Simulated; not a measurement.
Values are calculated unless marked as measured or tabulated.
Ionisation of the radium ion Ra+, [Rn] 7s1, to Ra2+, [Rn], under several functionals. Dirac Kohn-Sham, spin-unpolarised, spherical densities, finite nucleus; a radial shooting solver on a logarithmic mesh with Libxc functionals.

| functional | E(Ra+) (hartree) | Exc (hartree) | IE (eV) | -e(HOMO) (eV) | <r> HOMO (bohr) | IE error (eV) |
|---|---|---|---|---|---|---|
| OLYP | -25046.8152 | -449.9204 | 9.993 | 7.332 | 4.391 | -0.155 |
| PBE | -25038.5221 | -441.3857 | 10.123 | 7.692 | 4.309 | -0.024 |
| LDA (Slater exchange, Perdew-Wang correlation) | -25025.6742 | -428.4295 | 10.329 | 7.938 | 4.258 | +0.182 |
| PW91 | -25040.6583 | -443.5451 | 10.165 | 7.712 | 4.304 | +0.018 |
| AM05 | -25026.2353 | -428.9966 | 10.019 | 7.653 | 4.299 | -0.128 |
| revPBE | -25038.9887 | -441.8571 | 10.018 | 7.580 | 4.332 | -0.129 |

NIST Atomic Spectra Database: 10.147 eV (measured). Closest: PW91. The Delta-SCF values span 0.34 eV, the total energies 21.14 hartree. The highest occupied level is 7s1/2. Spin polarisation and multiplet splitting are left out, so open shells lie too high by an amount that depends on their filling.

Beside tabulated values, note that spin-unpolarised runs miss the spin-polarisation part of the exchange energy of open shells.

Timing: 12 timed runs behind this took 0.18 to 0.2 s of wall time each (median 0.19 s), on one thread (processor not recorded).
